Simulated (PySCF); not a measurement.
Species: C₂H₂BBr.
Structure used (PBE0-D3(BJ)/def2-SVP), in Å, numbered top down from 1:
```
atom  x, y, z in Å
C1     1.662   -0.058   -0.029
C2     0.447    0.045   -0.003
B3    -1.054    0.198    0.027
Br4   -2.172   -1.332   -0.141
H5     2.733   -0.151   -0.052
H6    -1.592    1.266    0.154
```

Computed at PBE0/pcSseg-1 (PySCF, non-relativistic), with Q(11B) = 0.04059 b, Q(79Br) = 0.313 b: B3, 11B (I = 3/2): χzz = 4.218 MHz, η = 0.633; Br4, 79Br (I = 3/2): χzz = 307.9 MHz, η = 0.834.

Find the zero-field quadrupole resonance frequencies of 11B at B3.

From ν = (|χ|/2)√(1 + η²/3): ν = 2.245 MHz (three-coordinate boron).

Find the zero-field quadrupole resonance frequencies of 79Br at Br4.

From ν = (|χ|/2)√(1 + η²/3): ν = 170.8 MHz (bromine bonded to B). For 81Br the ratio of quadrupole moments, 0.8354, gives 142.7 MHz.

In a crystal, neighbours and librations shift these lines. Geometry: PBE0-D3(BJ)/def2-SVP; no solvent, vibrations or thermal averaging. The calculation is non-relativistic, for bromine too. These gradients aren't converged with respect to the basis.

Run time: the PBE0/pcSseg-1 NMR shielding run behind this (6 atoms in its input) took 14 s of wall time on one thread of Arm Neoverse N1, with a peak memory of 0.47 GiB. The host was shared with other jobs.
